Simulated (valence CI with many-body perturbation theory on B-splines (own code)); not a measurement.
# Forbidden lines of Th57+

Computed by configuration interaction combined with many-body perturbation theory (CI+MBPT): five valence electrons over a frozen Dirac-Fock core [Ar] 3d10, radial functions for each j: 9 s, 9 p, 8 d, 6 f, 3 g, 1 h, with the one-electron correlation potential Σ1 (screened to all orders), the two-electron term Σ2, the three-electron term Σ3, Breit, model QED; selected single and double excitations, second order for the rest (own B-spline code, finite nucleus).

No measured spectrum was set against this ion. As an estimate, large intervals hold to a few tenths of a per cent, small ones and those within an open d or f shell to about a per cent. Among the levels kept, up to 350 cm⁻¹ of a level comes from second order outside the variational space, and about a tenth of that is noise between levels of different J, which matters for small intervals.

Lines 1 to 13 of 13 in falling wavelength, among levels below 740.01 eV, chosen from the decays that carry over 1 % of a level's rate. Wavelengths and rates use the calculated energies. Electric multipoles are in the length gauge, E1 and E2 with the static RPA response of the core. S is in atomic units (e²a₀⁴ for E2 and M2, e²a₀⁶ for E3), for M1 in squared Bohr magnetons. Weak lines are less certain than strong ones. Lines between different terms over intervals too small for the method are left out, as are lines whose strength nearly cancels.

Levels are named by their leading jj configuration (3d3/2^4 stands for four electrons in 3d with j = 3/2), which in mixed levels can hold well under half, so a name can repeat and another be missing. Letters in brackets count levels of one name in rising energy.

| λ vac (nm) | Upper | Lower | Type | A (s⁻¹) | S (a.u.) |
| --- | --- | --- | --- | --- | --- |
| 21.70 | (4s^2 4p1/2 4p3/2 4d5/2) J=9/2 | (4s^2 4p1/2 4p3/2 4d3/2) J=7/2 | M1 | 1.09e+06 | 4.13e+00 |
| 4.865 | (4s^2 4p1/2 4p3/2 4d5/2) J=7/2 [a] | (4s^2 4p1/2^2 4d5/2) J=5/2 | M1 | 1.00e+08 | 3.43e+00 |
| 4.715 | (4s^2 4p1/2 4p3/2 4d5/2) J=9/2 | (4s^2 4p1/2^2 4d5/2) J=5/2 | E2 | 7.46e+06 | 1.55e-02 |
| 4.661 | (4s^2 4p1/2 4p3/2^2) J=3/2 | (4s^2 4p1/2^2 4p3/2) J=3/2 | M1 | 1.75e+08 | 2.62e+00 |
| 4.661 | (4s^2 4p1/2 4p3/2^2) J=3/2 | (4s^2 4p1/2^2 4p3/2) J=3/2 | E2 | 4.27e+06 | 3.36e-03 |
| 4.638 | (4s^2 4p3/2^3) J=3/2 | (4s^2 4p1/2 4p3/2^2) J=1/2 | M1 | 4.37e+07 | 6.47e-01 |
| 4.540 | (4s^2 4p1/2 4p3/2^2) J=5/2 | (4s^2 4p1/2^2 4p3/2) J=3/2 | M1 | 2.97e+07 | 6.19e-01 |
| 4.540 | (4s^2 4p1/2 4p3/2^2) J=5/2 | (4s^2 4p1/2^2 4p3/2) J=3/2 | E2 | 1.61e+07 | 1.66e-02 |
| 4.485 | (4s^2 4p3/2^3) J=3/2 | (4s^2 4p1/2 4p3/2^2) J=5/2 | M1 | 4.78e+07 | 6.40e-01 |
| 4.485 | (4s^2 4p3/2^3) J=3/2 | (4s^2 4p1/2 4p3/2^2) J=5/2 | E2 | 2.67e+07 | 1.73e-02 |
| 4.393 | (4s^2 4p1/2 4p3/2^2) J=1/2 | (4s^2 4p1/2^2 4p3/2) J=3/2 | M1 | 9.77e+07 | 6.14e-01 |
| 4.393 | (4s^2 4p1/2 4p3/2^2) J=1/2 | (4s^2 4p1/2^2 4p3/2) J=3/2 | E2 | 1.33e+07 | 3.89e-03 |
| 4.373 | (4s^2 4p3/2^3) J=3/2 | (4s^2 4p1/2 4p3/2^2) J=3/2 | M1 | 1.96e+08 | 2.43e+00 |

The calculation behind this needed 4 min (wall time) on one thread of Arm Neoverse V1. The host was shared with other jobs, which can slow a run.
